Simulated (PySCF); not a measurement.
Species: bromofluoroform, CBrF₃.
SMILES with atom numbers: `[F:1][C:2]([F:3])([F:4])[Br:5]`

Cartesian coordinates in Å at the GFN2-xTB level; atoms count from 1:
```xyz
5
CBrF3 angstrom
F     -0.5819   -0.6078   -1.0747
C     -0.1146    0.0051   -0.0046
F     -0.6010   -0.5825    1.0710
F     -0.5170    1.2607   -0.0230
Br     1.8231   -0.0726    0.0141
```

PySCF, density fitting, gas phase, GFN2-xTB geometry. The standard run uses grid level 2 after a coarse-grid start, the def2-universal JK fitting basis (with tight functions added where the orbital basis needs them), an energy threshold of 1e-9 Eh and DIIS. The changed runs have no coarse-grid stage.

Task: Standard PBE0/pcSseg-1: E = -2910.866883 Eh, HOMO -9.207 eV, LUMO -0.892 eV, dipole 0.362 D, 11 cycles (coarse-grid cycles included). What changes at PBE0/pcSseg-1 with: energy threshold 1e-08 Eh, fitting basis def2-qzvpp-jkfit?

Result: E = -2910.866924 Eh (-0.041 mEh), HOMO -9.207 eV (0.000), LUMO -0.892 eV (0.000), dipole 0.362 D (0.000), 9 SCF cycles. Of the changed settings only the fitting basis enters the energy expression; the total energy moves by 0.03 kcal/mol.

The cycles:
```
cycle   1  E = -2910.7071317953  dE = -3.204e-01  |g| = 1.130e+00  |ddm| = 2.042e+00
cycle   2  E = -2910.5073436070  dE =  1.998e-01  |g| = 1.509e+00  |ddm| = 1.143e+00
cycle   3  E = -2910.8626303450  dE = -3.553e-01  |g| = 1.821e-01  |ddm| = 7.765e-01
cycle   4  E = -2910.8666833685  dE = -4.053e-03  |g| = 5.015e-02  |ddm| = 1.148e-01
cycle   5  E = -2910.8669086909  dE = -2.253e-04  |g| = 9.484e-03  |ddm| = 3.933e-02
cycle   6  E = -2910.8669232188  dE = -1.453e-05  |g| = 2.389e-03  |ddm| = 1.015e-02
cycle   7  E = -2910.8669244151  dE = -1.196e-06  |g| = 3.637e-04  |ddm| = 2.077e-03
cycle   8  E = -2910.8669244452  dE = -3.009e-08  |g| = 5.554e-05  |ddm| = 3.821e-04
cycle   9  E = -2910.8669244459  dE = -7.140e-10  |g| = 8.903e-06  |ddm| = 5.441e-05
```

Of two timed runs behind this (PBE0/pcSseg-1 NMR shielding; inputs of 5 atoms), the shorter took 5.2 s of wall time and the longer 6.5 s, on one thread of Arm Neoverse V1 (where recorded). Some hosts were shared, so the times are rough.
